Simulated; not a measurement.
A geometry optimisation was started from the structure below. Trisilane, multiplicity 3.

```xyz
11

Si     1.8746     0.7124    -0.0298
Si     0.1902    -0.8876    -0.0934
Si    -1.9898    -0.0854     0.0999
H      3.1609     0.2224    -0.1699
H      1.6497     1.7035    -1.1286
H      1.7663     1.4506     1.2269
H      0.4523    -1.8812     0.9315
H      0.2735    -1.6986    -1.3604
H     -2.2700     0.8735    -0.9583
H     -2.1074     0.6372     1.4127
H     -3.0003    -1.0468     0.0693
```
Charge 0, spin multiplicity 3.

The numbers are results of PBE0/def2-TZVP, unrestricted, not measurements.

After 19 energy evaluations the energy has fallen by 65.2 kcal/mol and it ends as separated H5Si2 + H3Si (closest contact Si2···H9 3.8 Å), SMILES [SiH2][SiH3].[SiH3]. Against the intended bonding: No longer counted as bonds: Si2–Si3 (2.33 → 4.07 Å). The end point (Cs): very flat minimum (lowest mode 2i cm⁻¹; its symmetry is not resolved).

Final geometry:
```xyz
11

Si     2.5098     0.8807    -0.0670
Si     0.7960    -0.6914    -0.1171
Si    -3.2645    -0.5332     0.1486
H      3.8590     0.2662    -0.2155
H      2.3077     1.8508    -1.1751
H      2.4612     1.6067     1.2294
H      0.8115    -1.6634     1.0103
H      0.6546    -1.4148    -1.4103
H     -2.7664     0.2021    -1.0430
H     -2.6220    -0.0434     1.3959
H     -4.7470    -0.4602     0.2437
```

At this level the state lies 73.5 kcal/mol above the end found at multiplicity 1. At the end point <S²> = 2.01. Which piece holds the spin is not read from the run. Distances between the pieces and their soft modes are only loosely converged. Bonds are judged by distance (1.2 times the sum of covalent radii, 1.32 for bridging hydrogen, 1.5 where pieces are held stiffly; atoms across a flat four-ring of two O, N, S or halogen bridges, and doubly bridged s-block atoms, are not joined).
